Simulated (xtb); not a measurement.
xtb input (GFN2-xTB):

```bash
xtb mol.xyz --gfn 2 --ohess tight --chrg 0 --uhf 1
```
mol.xyz:
```
8

I      2.05219746    -0.36295843     0.09907362
C     -0.04624521    -0.14946698    -0.04616118
C     -0.89648690    -1.29951336    -0.11371818
C     -2.16028909    -0.97600917    -0.12054760
Se    -2.49359529     0.88690841    -0.07331068
C     -0.61241078     1.02509916     0.05241970
H     -0.53010687    -2.33128771    -0.15321508
H     -0.16282803     2.03184147     0.06227988
```

Output:

```
           -------------------------------------------------
          |                Calculation Setup                |
           -------------------------------------------------

           -------------------------------------------------
          |                 G F N 2 - x T B                 |
           -------------------------------------------------

        Reference                      10.1021/acs.jctc.8b01176
      * Hamiltonian:
        H0-scaling (s, p, d)           1.850000    2.230000    2.230000
        zeta-weighting                 0.500000
      * Dispersion:
        s8                             2.700000
        a1                             0.520000
        a2                             5.000000
        s9                             5.000000
      * Repulsion:
        kExp                           1.500000    1.000000
        rExp                           1.000000
      * Coulomb:
        alpha                          2.000000
        third order                    shell-resolved
        anisotropic                    true
        a3                             3.000000
        a5                             4.000000
        cn-shift                       1.200000
        cn-exp                         4.000000
        max-rad                        5.000000

          ...................................................
          :                      SETUP                      :
          :.................................................:
          :  # basis functions                  38          :
          :  # atomic orbitals                  36          :
          :  # shells                           16          :
          :  # electrons                        31          :
          :  max. iterations                   250          :
          :  Hamiltonian                  GFN2-xTB          :
          :  restarted?                      false          :
          :  GBSA solvation                  false          :
          :  PC potential                    false          :
          :  electronic temp.          300.0000000     K    :
          :  accuracy                    1.0000000          :
          :  -> integral cutoff          0.2500000E+02      :
          :  -> integral neglect         0.1000000E-07      :
          :  -> SCF convergence          0.1000000E-05 Eh   :
          :  -> wf. convergence          0.1000000E-03 e    :
          :  Broyden damping             0.4000000          :
          :  net charge                          0          :
          :  unpaired electrons                  1          :
          ...................................................

 iter      E             dE          RMSdq      gap      omega  full diag
   1    -16.6006675 -0.166007E+02  0.919E+00    3.13       0.0  T
   2    -16.6124398 -0.117723E-01  0.567E+00    3.26       1.0  T
   3    -16.5692032  0.432366E-01  0.335E+00    2.76       1.0  T
   4    -16.6208662 -0.516630E-01  0.116E+00    3.26       1.0  T
   5    -16.6228892 -0.202298E-02  0.598E-01    3.14       1.0  T
   6    -16.6222896  0.599591E-03  0.507E-01    3.22       1.0  T
[...]

 * 7 selected distances

     #   Z          #   Z                                           value/Å
     1  53 I        2   6 C                                       2.1060160 (max)
     2   6 C        3   6 C                                       1.4278287
     3   6 C        4   6 C                                       1.3380586
     2   6 C        6   6 C                                       1.3561131
     5  34 Se       6   6 C                                       1.8636242
     3   6 C        7   1 H                                       1.0741749 (min)
     6   6 C        8   1 H                                       1.0749218

 * 4 distinct bonds (by element types)

   Z      Z             #   av. dist./Å        max./Å        min./Å
   1 H    6 C           2     1.0745483     1.0749218     1.0741749
   6 C    6 C           3     1.3740002     1.4278287     1.3380586
   6 C   34 Se          1     1.8636242     1.8636242     1.8636242
   6 C   53 I           1     2.1060160     2.1060160     2.1060160

           -------------------------------------------------
          |               Frequency Printout                |
           -------------------------------------------------
 projected vibrational frequencies (cm⁻¹)
eigval :       -0.00    -0.00     0.00     0.00     0.00     0.00
eigval :      146.12   182.47   232.65   276.75   464.42   466.87
eigval :      625.28   713.51   720.69   782.97   786.42  1041.92
eigval :     1115.14  1226.98  1426.53  1521.15  3120.43  3134.83
 reduced masses (amu)
   1: 87.48   2: 99.55   3:111.84   4: 90.01   5: 63.31   6: 21.11   7: 21.59   8: 56.25
   9: 65.33  10: 15.01  11: 10.95  12: 28.57  13: 19.84  14:  2.43  15: 13.92  16:  3.64
  17: 12.73  18:  4.57  19:  2.80  20:  9.57  21: 11.82  22: 11.71  23:  1.87  24:  1.87
 IR intensities (km·mol⁻¹)
   1:  0.03   2:  0.01   3:  0.08   4:  0.04   5:  0.06   6:  0.02   7:  1.47   8:  0.65
   9:  0.16  10:  1.84  11:  0.29  12: 16.05  13: 24.66  14: 16.10  15: 25.43  16: 17.86
  17: 33.20  18: 18.80  19: 15.81  20: 29.29  21: 30.34  22: 27.27  23:  6.34  24:  3.76
 Raman intensities (Ä⁴*amu⁻¹)
   1:  0.00   2:  0.00   3:  0.00   4:  0.00   5:  0.00   6:  0.00   7:  0.00   8:  0.00
   9:  0.00  10:  0.00  11:  0.00  12:  0.00  13:  0.00  14:  0.00  15:  0.00  16:  0.00
  17:  0.00  18:  0.00  19:  0.00  20:  0.00  21:  0.00  22:  0.00  23:  0.00  24:  0.00
 output can be read by thermo (or use thermo option).
 writing <g98.out> molden fake output.
 recommended (thermochemical) frequency scaling factor: 1.0
           -------------------------------------------------
          |             Thermodynamic Functions             |
           -------------------------------------------------

cs  symmetry found (for desy threshold:  0.10E+00) used in thermo

          ...................................................
          :                      SETUP                      :
          :.................................................:
          :  # frequencies                          18      :
          :  # imaginary freq.                       0      :
          :  linear?                             false      :
          :  only rotor calc.                    false      :
          :  symmetry                               cs      :
          :  rotational number                       1      :
          :  scaling factor                  1.0000000      :
          :  rotor cutoff                   50.0000000 cm⁻¹ :
          :  imag. cutoff                  -20.0000000 cm⁻¹ :
          :.................................................:

    mode    ω/cm⁻¹     T·S(HO)/kcal·mol⁻¹    T·S(FR)/kcal·mol⁻¹   T·S(vib)
   ------------------------------------------------------------------------
       1    146.12    -0.81160 ( 98.65%)    -0.73881 (  1.35%)    -0.81062
       2    182.47    -0.68663 ( 99.44%)    -0.67301 (  0.56%)    -0.68656
       3    232.65    -0.55409 ( 99.79%)    -0.60105 (  0.21%)    -0.55419
       4    276.75    -0.46322 ( 99.89%)    -0.54963 (  0.11%)    -0.46331
Note: The following floating-point exceptions are signalling: IEEE_UNDERFLOW_FLAG IEEE_DENORMAL
normal termination of xtb
   ------------------------------------------------------------------------

   temp. (K)  partition function   enthalpy   heat capacity  entropy
                                   cal/mol     cal/K/mol   cal/K/mol   J/K/mol
 298.15  VIB   10.1                 2075.332     14.791     11.557
         ROT  0.799E+06              888.752      2.981     29.989
         INT  0.808E+07             2964.084     17.772     41.547
         TR   0.396E+28             1481.254      4.968     42.500
         TOT                        4445.3381    22.7403    84.0464   351.6502

       T/K    H(0)-H(T)+PV         H(T)/Eh          T*S/Eh         G(T)/Eh
   ------------------------------------------------------------------------
    298.15    0.708410E-02    0.480572E-01    0.399332E-01    0.812408E-02
   ------------------------------------------------------------------------

         :::::::::::::::::::::::::::::::::::::::::::::::::::::
         ::                  THERMODYNAMIC                  ::
         :::::::::::::::::::::::::::::::::::::::::::::::::::::
         :: total free energy         -16.425119316069 Eh   ::
         ::.................................................::
         :: total energy              -16.433243392365 Eh   ::
         :: zero point energy           0.040973142610 Eh   ::
         :: G(RRHO) w/o ZPVE           -0.032849066313 Eh   ::
         :: G(RRHO) contrib.            0.008124076296 Eh   ::
         :::::::::::::::::::::::::::::::::::::::::::::::::::::

optimized geometry written to: xtbopt.xyz

           -------------------------------------------------
          | TOTAL ENERGY              -16.433243392365 Eh   |
          | TOTAL ENTHALPY            -16.385186152519 Eh   |
          | TOTAL FREE ENERGY         -16.425119316069 Eh   |
          | GRADIENT NORM               0.000142967792 Eh/α |
          | HOMO-LUMO GAP               3.029454999788 eV   |
           -------------------------------------------------

------------------------------------------------------------------------
------------------------------------------------------------------------
 total:
 SCF:
 ANC optimizer:
 analytical hessian:
```
